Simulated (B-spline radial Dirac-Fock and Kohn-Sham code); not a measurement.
Cross section and asymmetry of the 5p3/2 subshell of Th⁺

System: thorium as Th⁺, [Rn] 6d1 7s2. The computed 5p3/2 threshold is 206.4 eV; without correlation, outer thresholds are uncertain by 1 to 2 eV. With an open shell the threshold is an average over the terms of the final ion.

Calculated with a radial atomic solver, using the independent-particle Dirac-Slater model, thresholds from Dirac-Fock. Interchannel coupling and autoionising resonances are not included, so magnitudes near threshold are approximate.

```
kinetic energy (eV)  σ (Mb)      β
                1.5   0.339  -0.19
                1.9   0.340  -0.19
                2.3   0.340  -0.21
                2.9   0.341  -0.22
                3.7   0.342  -0.23
                4.6   0.342  -0.25
                5.7   0.342  -0.27
                7.2   0.341  -0.30
                9.0   0.340  -0.32
               11.2   0.337  -0.35
               14.0   0.334  -0.38
               17.5   0.328  -0.42
               21.9   0.319  -0.45
               27.4   0.308  -0.48
               34.2   0.294  -0.51
               42.8   0.277  -0.54
               53.5   0.260  -0.55
               66.9   0.243  -0.53
               83.7   0.226  -0.47
              104.7   0.209  -0.39
              130.9   0.191  -0.28
              163.6   0.173  -0.12
              204.6   0.154   0.05
              255.8   0.136   0.23
              319.9   0.118   0.42
              400.0  0.0996   0.61
```

The cross section shows no minimum in this range. Its largest value, 0.342 Mb, lies 5 eV above threshold. β ranges from -0.55 (at 53.5 eV) to 0.61.
